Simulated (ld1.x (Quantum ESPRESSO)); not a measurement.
Building the PAW potential for Ta (Z = 73) (LDA (PZ), scalar-relativistic).

The input file (ld1.x (Quantum ESPRESSO) 7.5):

```
&input
   title='Ta', zed=73., rel=1, dft='PZ', iswitch=3,
   config='[Xe] 4f14 5d3 5f-2 6s2 6p0',
   nld=4, rlderiv=3.00, eminld=-7.0, emaxld=5.0, deld=0.02
 /
 &inputp
   pseudotype=3, lpaw=.true., tm=.true., lloc=-1, rcloc=2.35,
   nlcc=.true., new_core_ps=.true.,
   which_augfun='BESSEL', rmatch_augfun=0.95,
   file_pseudopw='Ta.UPF', file_wfcaegen='ae.wfc', file_wfcncgen='nc.wfc', file_beta='beta', file_chi='chi', file_wfcusgen='us.wfc'
 /
8
5S  1  0   2.00   0.00  1.40  1.55  0.0
6S  2  0   2.00   0.00  1.40  1.55  0.0
5P  2  1   6.00   0.00  2.50  2.75  0.0
6P  3  1   0.00   0.00  2.50  2.75  0.0
5D  3  2   3.00   0.00  1.20  1.65  0.0
5D  3  2   0.00   1.90  1.20  1.65  0.0
5F  4  3  -2.00   0.05  2.10  2.50  0.0
5F  4  3  -2.00   2.75  2.10  2.50  0.0
 &test
   configts(1)='5s2 5p6 5d3 6s2 6p0'
 /
```

Command:

```bash
ld1.x < Ta.in > Ta.out
```

The program printed (shortened: banner, matrices, multipoles, cross overlaps and the repeated all-electron block are left out):

```
[... start of the log left out ...]
     s(5P/5P) =  1.000000  <r> =   1.2943  <r2> =    1.9046  r(max) =   1.1298
     s(4D/4D) =  1.000000  <r> =   0.5233  <r2> =    0.3177  r(max) =   0.4593
     s(4F/4F) =  1.000000  <r> =   0.6394  <r2> =    0.5210  r(max) =   0.4424
     s(5D/5D) =  1.000000  <r> =   2.2477  <r2> =    6.2458  r(max) =   1.5833
     s(6S/6S) =  1.000000  <r> =   3.2782  <r2> =   12.2671  r(max) =   2.7443
     s(6P/6P) =  1.000000  <r> =   4.8420  <r2> =   27.3461  r(max) =   3.8944

     ------------------------ End of All-electron run ------------------------

     --------------------- Generating PAW atomic setup --------------------

      Generating local potential from pseudized AE potential:
      Matching radius rcloc =   2.3500

      Local pseudo, rcloc= 2.362 Estimated cut-off energy=     4.45 Ry

      Computing core charge for nlcc:

       r > 0.88 : true rho core
      Core charge pseudized with two Bessel functions
      Integrated core pseudo-charge :  27.81
      Wfc-us  5S rcutus= 1.544  Estimated cut-off energy=    22.31 Ry
      Wfc-us  6S rcutus= 1.544  Estimated cut-off energy=    42.48 Ry
      Wfc-us  5P rcutus= 2.744  Estimated cut-off energy=    11.93 Ry
      Wfc-us  6P rcutus= 2.744  Estimated cut-off energy=     9.19 Ry
      Wfc-us  5D rcutus= 1.665  Estimated cut-off energy=    40.19 Ry
      Wfc-us  5D rcutus= 1.665  Estimated cut-off energy=    46.05 Ry
      Wfc-us  5F rcutus= 2.483  Estimated cut-off energy=    22.71 Ry
           3         721        1273  0.10121994656069387

 %%%%%%%%%%%%%%%%%%%%%%%%%%%%%%%%%%%%%%%%%%%%%%%%%%%%%%%%%%%%%%%%%%%%%%%%%%%%%%
     Error in routine compute_chi (1):
     n is too large
 %%%%%%%%%%%%%%%%%%%%%%%%%%%%%%%%%%%%%%%%%%%%%%%%%%%%%%%%%%%%%%%%%%%%%%%%%%%%%%

     stopping ...
```

The run stopped because near the origin the numerical χ = (ε − T − V_loc)φ did not join its small-r series within 0.05 bohr.

The run took about 0.16 s on one core of a shared server CPU.
